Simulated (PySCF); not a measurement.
Compound: C4H7NO2.
Numbering: `[H]/[N:1]=[CH:2]\[CH2:3][CH2:4][C:5](=[O:6])[OH:7]` (hydrogens: H8 on N1; H9 on C2; H10, H11 on C3; H12, H13 on C4; H14 on O7)

Structure used (GFN2-xTB), in Å, numbered top down from 1:
```
atom  x, y, z in Å
N1    -1.677    1.424    1.247
C2    -1.380    0.899    0.152
C3    -1.016   -0.532   -0.133
C4     0.416   -0.611   -0.669
C5     1.411   -0.282    0.420
O6     1.297   -0.571    1.579
O7     2.473    0.372   -0.063
H8    -1.668    0.789    2.045
H9    -1.369    1.559   -0.713
H10   -1.706   -0.931   -0.880
H11   -1.092   -1.128    0.779
H12    0.632   -1.628   -1.008
H13    0.571    0.072   -1.505
H14    3.108    0.568    0.644
```

Computed at PBE0/pcSseg-1 (PySCF, non-relativistic), with Q(14N) = 0.02044 b, Q(17O) = −0.0256 b: N1, 14N (I = 1): χzz = -5.170 MHz, η = 0.442; O6, 17O (I = 5/2): χzz = 9.443 MHz, η = 0.175; O7, 17O (I = 5/2): χzz = -9.767 MHz, η = 0.422.

Question: Find the zero-field quadrupole resonance frequencies of 14N at N1.

Answer: From ν± = (3/4)|χ|(1 ± η/3) and ν0 = |χ|η/2: ν+ 4.449 MHz, ν− 3.307 MHz, ν0 1.142 MHz (imine nitrogen).

Question: Find the zero-field quadrupole resonance frequencies of 17O at O6.

Answer: From the eigenvalues of H = χ/[4I(2I − 1)] × [3Iz² − I(I + 1) + η(Ix² − Iy²)], steps between neighbouring levels, labelled as for η = 0: ±1/2↔±3/2 1.463 MHz, ±3/2↔±5/2 2.816 MHz (acid carbonyl oxygen).

Question: Where would the pure quadrupole (NQR) lines of 17O at O7 fall for the rigid, isolated species?

Answer: From the eigenvalues of H = χ/[4I(2I − 1)] × [3Iz² − I(I + 1) + η(Ix² − Iy²)], steps between neighbouring levels, labelled as for η = 0: ±1/2↔±3/2 1.725 MHz, ±3/2↔±5/2 2.837 MHz (acid hydroxyl oxygen).

In a crystal, neighbours and librations shift these lines. GFN2-xTB bond lengths can be off by several hundredths of an ångström, more for odd bonds, and the gradients follow them. With a basis this small, the couplings can be 20 % off.

One conformer stands for the species.

Cost: the PBE0/pcSseg-1 NMR shielding run behind this (14 atoms in its input) took 16 s on one thread of Arm Neoverse V1, with a peak memory of 0.73 GiB. The host was shared, so the time is rough.
